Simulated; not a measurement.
Reactions of C$_{3}$H$_{9}$Al (`C[CH2][AlH][CH3]`).

Computed with an electronic-structure code on PBE0-D4/def2-TZVP structures; ΔE is electronic, products minus reactants. CCSD(T)/CBS is the MP2 limit (def2-TZVPP, def2-QZVPP) plus CCSD(T) − MP2 in def2-TZVPP, frozen cores. This one scheme is used for every species, atoms too. DFT in def2-TZVPP. No spin–orbit coupling; open shells (•) take unrestricted orbitals. Bonds to Se are less sure, by a few kJ/mol each and by 10 to 20 or more in all where they break to atoms, as the def2 sets lack core-valence functions. Scalar relativity is left out up to krypton. One conformer a species, not always the lowest.

```tsv
reaction	CCSD/CBS(def2) (kJ/mol)	B2PLYP (kJ/mol)	PBE-D4 (kJ/mol)
`C[CH2][AlH][CH3]` + silanol → `C[CH2][AlH][O][SiH3]` + CH₄	-178	-180	-165
`C[CH2][AlH][CH3]` + orthosilicic acid → `CCO[Si](O)(O)O` + `[CH3][AlH2]`	69	68	69
`C[CH2][AlH][CH3]` + `C[SiH2]O` → `[CH3][AlH][O][SiH2]C` + ethane	-188	-190	-172
`C[CH2][AlH][CH3]` + H₂O → `[CH3][AlH][OH]` + ethane	-161	-170	-153
`C[CH2][AlH][CH3]` + `OC1=CN1` → `CC1=C(O)N1` + `[CH3][AlH][CH3]`	-42	-46	-46
`C[CH2][AlH][CH3]` + CH₃OH → `CCCO` + `[CH3][AlH2]`	13	15	18
`C[CH2][AlH][CH3]` + `CO[SiH](F)[SeH]` → `CO[SiH](F)[Se]C` + `C[CH2][AlH2]`	52	51	51
`C[CH2][AlH][CH3]` → `C[CH2][Al][CH3]`• + H•	374	364	344
`C[CH2][AlH][CH3]` + H• → `C[CH2][Al][CH3]`• + H₂	-86	-89	-95
`C[CH2][AlH][CH3]` + H₂Se → `C[CH2][AlH][SeH]` + CH₄	-142	-141	-140
```

Give the CCSD(T)/CBS values in the same order. (An estimate is asked.)

The program gave: -176, 70, -185, -159, -42, 14, 51, 374, -87, -143 kJ/mol.

Largest T1 diagnostic: 0.014, for `OC1=CN1`.

Wall times of runs on species here (2 to 15 atoms): PBE-D4/def2-TZVPP single point (24 runs), 0.1 to 4.8 s each on 2 to 4 threads, plus one NVIDIA H100 GPU for 2 of the runs; PBE0-D4/def2-TZVP vibrational analysis (21 runs), 0.15 s to 4.1 min each on 2 to 4 threads. They ran on various AMD EPYC, Arm Neoverse and Intel Xeon processors (where recorded). Some hosts and some GPUs were shared with other jobs. The program was a development build.
